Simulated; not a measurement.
Reactions of `C[O][V](=[O])([OH])[OH]`.

Isolated molecules relaxed with PBE0-D4/def2-TZVP; ΔE leaves out vibrations. CCSD(T)/CBS is the MP2 limit (def2-TZVPP, def2-QZVPP) plus CCSD(T) − MP2 in def2-TZVPP, frozen cores. This one scheme is used for every species. Functionals use def2-TZVPP. def2 core potentials past Kr. For Br, Ga, I, Ti, V outer-core shells are correlated without core-valence functions, which leaves a few kJ/mol of doubt a bond. Scalar relativity is left out up to krypton. One conformer a species, not always the lowest.

```csv
reaction,CCSD(T)/CBS(def2) (eV)
`C[O][V](=[O])([OH])[OH]` + `CO[SiH2]P` → `CCO[SiH2]P` + `[O]=[V]([OH])([OH])[OH]`,-0.65
`C[O][V](=[O])([OH])[OH]` + `[OH][Al]([F])[Br]` → `[O]=[V]([OH])([OH])[OH]` + `C[O][Al]([F])[Br]`,?
`C[O][V](=[O])([OH])[OH]` + `C[Si]Cl` → `[O]=[V]([OH])([OH])[Cl]` + `CO[Si]C`,?
`C[O][V](=[O])([OH])[OH]` + `[OH][Ti]([F])([Cl])[Cl]` → `C[O][V](=[O])([OH])[F]` + `[OH][Ti]([OH])([Cl])[Cl]`,-0.03
`C[O][V](=[O])([OH])[OH]` + `OCF` → `[O]=[V]([OH])([OH])[F]` + `COCO`,?
`C[O][V](=[O])([OH])[OH]` + `OB(O)O` → `COB(O)O` + `[O]=[V]([OH])([OH])[OH]`,0.06
`C[O][V](=[O])([OH])[OH]` + `CC(Cl)I` → `[CH3][V](=[O])([OH])[OH]` + `COC(Cl)I`,1.83
`C[O][V](=[O])([OH])[OH]` + H–F → `C[O][V](=[O])([OH])[F]` + H₂O,-0.38
`C[O][V](=[O])([OH])[OH]` + `[NH2][GaH][OH]` → `[NH2][V](=[O])([OH])[OH]` + `C[O][GaH][OH]`,0.55
```

(1) Fill in the missing values. (An estimate is asked.)

Largest T1 diagnostic: 0.033, for `[NH2][V](=[O])([OH])[OH]`, so its coupled-cluster energy is less sure.

## Answers

(1) The program gave: `C[O][V](=[O])([OH])[OH]` + `[OH][Al]([F])[Br]` → `[O]=[V]([OH])([OH])[OH]` + `C[O][Al]([F])[Br]`: +0.12 eV; `C[O][V](=[O])([OH])[OH]` + `C[Si]Cl` → `[O]=[V]([OH])([OH])[Cl]` + `CO[Si]C`: -0.19 eV; `C[O][V](=[O])([OH])[OH]` + `OCF` → `[O]=[V]([OH])([OH])[F]` + `COCO`: -0.32 eV.

Wall-clock times of runs on species here (2 to 14 atoms): PBE0-D4/def2-TZVPP single point (25 runs), 0.15 to 5.5 s each on 2 to 4 threads, plus one NVIDIA H100 GPU for 2 of the runs; PBE0-D4/def2-TZVP vibrational analysis (21 runs), 0.8 s to 2.9 min each on 2 to 4 threads, plus one NVIDIA H100 GPU for 3 of the runs. They ran on various AMD EPYC, Arm Neoverse and Intel Xeon processors (where recorded). Some hosts and some GPUs were shared, and the program was a development build.
